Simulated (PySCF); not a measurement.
These 6 structures share the formula C3H12Ge2Si. Computed with PBE0-D3(BJ)/def2-SVP geometry optimisation, gas phase in PySCF. Energies are electronic, without zero-point or thermal terms, for one conformer each. No frequencies were run at this level. Point groups hold within 0.08 Å.

Question: Order them by energy at this level, lowest first, and give relative energies in kJ/mol.
A. `[SiH3:1][Ge@@H:2]([GeH3:3])[CH:4]1[CH2:5][CH2:6]1` with Si1–Ge2–C4–C5 82°
B. `[CH2:1]=[CH:2][Ge@@H:3]([CH3:4])[GeH2:5][SiH3:6]` with C1–C2–Ge3–C4 -127°, C2–Ge3–Ge5–Si6 -60°
C. `[GeH3:1][GeH2:2][SiH2:3][CH:4]1[CH2:5][CH2:6]1` with Ge1–Ge2–Si3–C4 76°, Ge2–Si3–C4–C5 39°
D. `[CH2:1]=[CH:2][GeH2:3][Ge@@H:4]([CH3:5])[SiH3:6]` with C1–C2–Ge3–Ge4 -113°, C2–Ge3–Ge4–C5 -165°
E. `[CH2:1]=[C:2]([CH3:3])[SiH2:4][GeH2:5][GeH3:6]` with C1–C2–Si4–Ge5 8°, C2–Si4–Ge5–Ge6 61°
F. `[CH2:1]=[CH:2][CH2:3][SiH2:4][GeH2:5][GeH3:6]` with C1–C2–C3–Si4 -102°, C2–C3–Si4–Ge5 -63°, C3–Si4–Ge5–Ge6 4°

Answer: E (0.0), B (1.7), F (5.4), C (7.1), D (7.4), A (23.5).

As drawn, the lowest has an Si–C bond and a C=C bond outside aromatic rings, which the highest lacks; the highest has a three-membered ring, which the lowest lacks. Neighbours about 10 kJ/mol apart or less (C=C(C)[SiH2][GeH2][GeH3] and C=[CH][Ge@@H]([CH3])[GeH2][SiH3]; C=[CH][Ge@@H]([CH3])[GeH2][SiH3] and C=CC[SiH2][GeH2][GeH3]; C=CC[SiH2][GeH2][GeH3] and [GeH3][GeH2][SiH2]C1CC1; [GeH3][GeH2][SiH2]C1CC1 and C=[CH][GeH2][Ge@@H]([CH3])[SiH3]) can change places with a better method, another conformer or zero-point energy.

```
                          SMILES       E (Eh)  E rel (kJ/mol)  dipole (D)  point group       A, B, C (MHz)
        C=C(C)[SiH2][GeH2][GeH3]  -4563.54286             0.0        0.98           C1  1759, 620.6, 511.4
C=[CH][Ge@@H]([CH3])[GeH2][SiH3]  -4563.54223             1.7        0.89           C1  1579, 817.9, 726.0
          C=CC[SiH2][GeH2][GeH3]  -4563.54082             5.4        0.62           C1  1338, 749.5, 521.5
         [GeH3][GeH2][SiH2]C1CC1  -4563.54014             7.1        1.09           C1  1747, 666.5, 562.2
C=[CH][GeH2][Ge@@H]([CH3])[SiH3]  -4563.54004             7.4        0.41           C1  1776, 778.9, 605.8
   [SiH3][Ge@@H]([GeH3])[CH]1CC1  -4563.53393            23.5        1.04           C1  1399, 872.8, 576.5
```

How do the relative energies change in single points at PBE0/pcSseg-1 (no added dispersion term) on the same geometries?

```
                          SMILES  PBE0-D3(BJ)/def2-SVP (kJ/mol)  PBE0/pcSseg-1 (kJ/mol)  shift
        C=C(C)[SiH2][GeH2][GeH3]                            0.0                     2.4   +2.4
C=[CH][Ge@@H]([CH3])[GeH2][SiH3]                            1.7                     0.0   -1.7
          C=CC[SiH2][GeH2][GeH3]                            5.4                     8.6   +3.2
         [GeH3][GeH2][SiH2]C1CC1                            7.1                    16.0   +8.9
C=[CH][GeH2][Ge@@H]([CH3])[SiH3]                            7.4                     3.5   -3.9
   [SiH3][Ge@@H]([GeH3])[CH]1CC1                           23.5                    28.3   +4.8
```

Each column counts from its own lowest isomer. C=[CH][Ge@@H]([CH3])[GeH2][SiH3] becomes the lowest; the largest shift is 8.9 kJ/mol.

Wall time of the runs with 18 atoms in the input: PBE0/pcSseg-1 NMR shielding (6 runs), 34 to 99 s each; PBE0-D3(BJ)/def2-SVP geometry optimisation (6 runs), 2.8 to 7.9 min each. They ran on one thread of various Arm Neoverse processors. The times give a sense of scale, and aren't a controlled comparison. The hosts were shared with other jobs, which can slow a run.
